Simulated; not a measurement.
Intended: CCl3 (SMILES Cl[C-](Cl)Cl), charge -1, singlet, at a GFN2-xTB geometry (a gas-phase anion, which may not be bound at this level), CCSD/3-21G run with an electronic-structure code.

Input for the program:
Input:
```yaml
crystal:
  periodic: [false, false, false]
  atoms:
    - {symbol: C, position_ang: [-0.01109338, -0.01005188, 0.65819826]}
    - {symbol: Cl, position_ang: [0.00076126, 1.66832402, -0.05198398]}
    - {symbol: Cl, position_ang: [1.44532711, -0.83228868, -0.06582593]}
    - {symbol: Cl, position_ang: [-1.44217306, -0.83248762, -0.11449536]}
basis:
  gaussian:
    orbitals: 3-21G.json
total_charge: -1
magnetization: {spin_polarized: false}
correlation: {method: ccsd}
scf:
  occupations: {method: fixed}
```
The basis file holds 3-21G in the JSON format of the Basis Set Exchange.

The log (banner, timings and long lists left out):

```
Error: invalid value for `basis.gaussian`: such a run doesn't read scf.occupations; remove what it names
```

Task: What went wrong, and how is it mended?

Result: A plane-wave key was typed in a Gaussian-basis run. The program stops before any SCF cycle: `Error: invalid value for 'basis.gaussian': such a run doesn't read scf.occupations; remove what it names`. Mend: drop it.
```diff
 correlation: {method: ccsd}
-scf:
-  occupations: {method: fixed}
```
The mended run converges to -1409.73764 Eh.
